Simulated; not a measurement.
W, configuration [Kr] 4d10 4f14 5s2 5p4 5d6 6s2 (not the ground configuration). Method: Dirac Kohn-Sham, exchange-only LDA, spin-unpolarised, spherical densities, finite nucleus; open shells fill j = l - 1/2 first; Fermi nuclear charge, rms radius 5.3658 fm; computed with a radial shooting solver on a logarithmic mesh with Libxc functionals.

Unscreened Slater integrals over Kohn-Sham orbitals (cm^-1). Large and small components are both included.

integral          value
F0(5d5/2,5d5/2)  101330
F2(5d5/2,5d5/2)   50785
F4(5d5/2,5d5/2)   32979
F0(5d5/2,6s1/2)   74256
G2(5d5/2,6s1/2)   21354
F0(5d5/2,5d3/2)  103460
F2(5d5/2,5d3/2)   51936
G2(5d5/2,5d3/2)   51879
G4(5d5/2,5d3/2)   33736
F0(5d5/2,4f7/2)  134340
F2(5d5/2,4f7/2)   29416
F4(5d5/2,4f7/2)   13613
G1(5d5/2,4f7/2)   11063
G3(5d5/2,4f7/2)  9631.2
G5(5d5/2,4f7/2)  7501.9
F0(6s1/2,6s1/2)   63483
F0(6s1/2,5d3/2)   75004
G2(6s1/2,5d3/2)   19945
F0(6s1/2,4f7/2)   84085
G3(6s1/2,4f7/2)  2274.5
F0(5d3/2,5d3/2)  105730
F2(5d3/2,5d3/2)   53255
F0(5d3/2,4f7/2)  139340
F2(5d3/2,4f7/2)   31746
G3(5d3/2,4f7/2)   10675
G5(5d3/2,4f7/2)  8290.7
F0(4f7/2,4f7/2)  332650
F2(4f7/2,4f7/2)  160650
F4(4f7/2,4f7/2)  101310
F6(4f7/2,4f7/2)   73035

Cost: the calculation behind this needed 0.18 s of wall time on one thread (processor not recorded).
